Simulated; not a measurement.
`Sc1ccc(C#Cc2ccc(C#Cc3ccccc3)cc2)cc1` with charge +1. Total charge 1; doublet. Geometry r2SCAN-D4/def2-SVP; atoms count from 1.

```xyz
37

S    -8.2688   -1.6518    4.8053
C    -6.7607   -1.3191    4.0057
C    -5.7626   -0.4760    4.5513
C    -4.5872   -0.2550    3.8596
C    -4.3632   -0.8678    2.5943
C    -3.1735   -0.6416    1.8934
C    -2.1257   -0.4419    1.2713
C    -0.9419   -0.2144    0.5631
C    -0.7314   -0.8267   -0.7073
C     0.4335   -0.5993   -1.4080
C     1.4453    0.2510   -0.8732
C     2.6265    0.4838   -1.5866
C     3.6660    0.6904   -2.2179
C     4.8495    0.9267   -2.9388
C     5.0441    0.3247   -4.2109
C     6.2155    0.5644   -4.9172
C     7.2052    1.3994   -4.3763
C     7.0238    1.9992   -3.1206
C     5.8584    1.7702   -2.4010
C     1.2357    0.8607    0.3985
C     0.0707    0.6343    1.0994
C    -5.3734   -1.7142    2.0551
C    -6.5475   -1.9348    2.7467
H    -8.0452   -0.8962    5.9051
H    -5.9184    0.0034    5.5216
H    -3.8174    0.3956    4.2812
H    -1.5067   -1.4776   -1.1179
H     0.5949   -1.0675   -2.3816
H     4.2649   -0.3229   -4.6200
H     6.3655    0.1021   -5.8964
H     8.1252    1.5842   -4.9378
H     7.8008    2.6477   -2.7072
H     5.7037    2.2307   -1.4222
H     2.0115    1.5112    0.8085
H    -0.0900    1.1030    2.0729
H    -5.2099   -2.1892    1.0850
H    -7.3170   -2.5865    2.3232
```

Single mean-field runs in def2-TZVP are fitted with def2-universal-jkfit.

Question: Estimate the Mulliken populations of the heavy atoms from the PBE0/def2-TZVP orbitals of the program.

Answer: 
| atom | charge (e) | spin (α − β) |
| --- | --- | --- |
| S1 | -0.04 | 0.12 |
| C2 | 0.20 | 0.10 |
| C3 | -0.21 | -0.01 |
| C4 | -0.16 | 0.04 |
| C5 | 0.02 | 0.06 |
| C6 | 0.18 | 0.10 |
| C7 | 0.11 | 0.05 |
| C8 | 0.04 | 0.09 |
| C9 | -0.16 | 0.03 |
| C10 | -0.17 | -0.01 |
| C11 | 0.04 | 0.13 |
| C12 | 0.09 | -0.01 |
| C13 | 0.20 | 0.15 |
| C14 | 0.03 | 0.00 |
| C15 | -0.16 | 0.06 |
| C16 | -0.14 | -0.04 |
| C17 | -0.06 | 0.10 |
| C18 | -0.14 | -0.04 |
| C19 | -0.16 | 0.06 |
| C20 | -0.17 | -0.01 |
| C21 | -0.16 | 0.03 |
| C22 | -0.16 | 0.04 |
| C23 | -0.19 | -0.01 |
Mulliken values depend strongly on the basis.

Question: Where does the spin sit?

Answer: Summed by element: S 0.12, C 0.90, H -0.02, of 1 unpaired in all. Largest on single atoms: C13 0.15, C11 0.13, S1 0.12.

Question: And the Mayer bond orders between heavy atoms (over 0.3)?

Answer: S1–C2 1.20 (1.74 Å); C2–C3 1.28 (1.42 Å); C2–C23 1.27 (1.42 Å); C3–C4 1.54 (1.38 Å); C4–C5 1.27 (1.42 Å); C5–C6 1.17 (1.40 Å); C5–C22 1.27 (1.42 Å); C6–C7 2.46 (1.23 Å); C7–C8 1.22 (1.40 Å); C8–C9 1.24 (1.43 Å); C8–C21 1.24 (1.43 Å); C9–C10 1.52 (1.38 Å); C10–C11 1.25 (1.43 Å); C11–C12 1.21 (1.40 Å); C11–C20 1.25 (1.43 Å); C12–C13 2.49 (1.23 Å); C13–C14 1.12 (1.41 Å); C14–C15 1.30 (1.42 Å); C14–C19 1.30 (1.42 Å); C15–C16 1.49 (1.39 Å); C16–C17 1.39 (1.40 Å); C17–C18 1.38 (1.40 Å); C18–C19 1.49 (1.39 Å); C20–C21 1.52 (1.38 Å); C22–C23 1.55 (1.38 Å).
